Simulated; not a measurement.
Am+, configuration [Rn] 5f7 7s1 (the NIST ground configuration).

All-electron calculation, scalar-relativistic Kohn-Sham, B86b exchange with PBE correlation, spin-polarised, spherical densities, finite nucleus; open shells are filled with parallel spins first (spin-orbit coupling, left out, can overturn this in heavy ions); Fermi nuclear charge, rms radius 5.9048 fm. Program: a radial shooting solver on a logarithmic mesh with Libxc functionals.

Energy parts (hartree):
part                       energy
total                 -30367.9488
kinetic                36159.0751
electron-nucleus      -77263.1158
Hartree                11238.2581
exchange-correlation    -502.1661

Orbitals (lengths in bohr, moments of r in powers of bohr; <r^-3> diverges for s and p1/2):
| orbital | occ. | eigenvalue (hartree) | <r^-3> | <r^4> | <1/r> | <r^2> |
|---|---|---|---|---|---|---|
| 1s up | 1 | -4608.893 | - | 1.649e-07 | 130.0 | 0.0002389 |
| 1s down | 1 | -4608.892 | - | 1.649e-07 | 130.0 | 0.0002389 |
| 2s up | 1 | -872.6951 | - | 0.00002222 | 30.67 | 0.003553 |
| 2s down | 1 | -872.6944 | - | 0.00002222 | 30.67 | 0.003553 |
| 2p up | 3 | -717.1938 | 54510 | 0.00002088 | 25.17 | 0.003231 |
| 2p down | 3 | -717.1931 | 54510 | 0.00002088 | 25.17 | 0.003231 |
| 3s up | 1 | -222.7687 | - | 0.0007819 | 11.28 | 0.02276 |
| 3s down | 1 | -222.7422 | - | 0.0007818 | 11.28 | 0.02276 |
| 3p up | 3 | -179.9124 | 13390 | 0.0009549 | 9.738 | 0.02471 |
| 3p down | 3 | -179.8846 | 13390 | 0.0009548 | 9.739 | 0.02470 |
| 3d up | 5 | -144.4212 | 1444 | 0.0007405 | 9.000 | 0.02063 |
| 3d down | 5 | -144.3996 | 1444 | 0.0007403 | 9.001 | 0.02063 |
| 4s up | 1 | -57.94675 | - | 0.01553 | 4.932 | 0.1043 |
| 4s down | 1 | -57.92979 | - | 0.01553 | 4.931 | 0.1043 |
| 4p up | 3 | -43.95611 | 3582 | 0.02189 | 4.305 | 0.1227 |
| 4p down | 3 | -43.94221 | 3580 | 0.02188 | 4.304 | 0.1227 |
| 4d up | 5 | -30.46816 | 354.4 | 0.02725 | 3.888 | 0.1333 |
| 4d down | 5 | -30.45278 | 354.3 | 0.02721 | 3.888 | 0.1333 |
| 4f up | 7 | -16.40977 | 80.32 | 0.02981 | 3.548 | 0.1300 |
| 4f down | 7 | -16.38468 | 80.30 | 0.02969 | 3.548 | 0.1299 |
| 5s up | 1 | -13.19250 | - | 0.2702 | 2.244 | 0.4395 |
| 5s down | 1 | -13.10791 | - | 0.2672 | 2.253 | 0.4372 |
| 5p up | 3 | -8.81133 | 873.3 | 0.4501 | 1.927 | 0.5620 |
| 5p down | 3 | -8.69923 | 882.9 | 0.4441 | 1.935 | 0.5582 |
| 5d up | 5 | -4.35509 | 71.13 | 0.9054 | 1.605 | 0.7746 |
| 5d down | 5 | -4.21663 | 72.14 | 0.8959 | 1.614 | 0.7692 |
| 5f up | 7 | -0.36893 | 7.275 | 11.80 | 1.021 | 2.204 |
| 5f down | 0 | -0.22902 | 6.932 | 18.15 | 0.9895 | 2.546 |
| 6s up | 1 | -2.14045 | - | 6.594 | 0.9552 | 2.139 |
| 6s down | 1 | -1.99964 | - | 6.903 | 0.9442 | 2.182 |
| 6p up | 3 | -1.10878 | 135.1 | 17.31 | 0.7460 | 3.380 |
| 6p down | 3 | -0.99916 | 127.2 | 18.80 | 0.7301 | 3.508 |
| 7s up | 1 | -0.34880 | - | 336.0 | 0.3407 | 15.03 |

The highest occupied level is 7s up at -9.491 eV. Summed over all electrons, <r^2> = 71.93 bohr^2, which gives a Langevin (diamagnetic) susceptibility term of -57 x 10^-6 cm^3/mol.

Time and hardware: the run behind this took 0.45 s on one thread (processor not recorded).
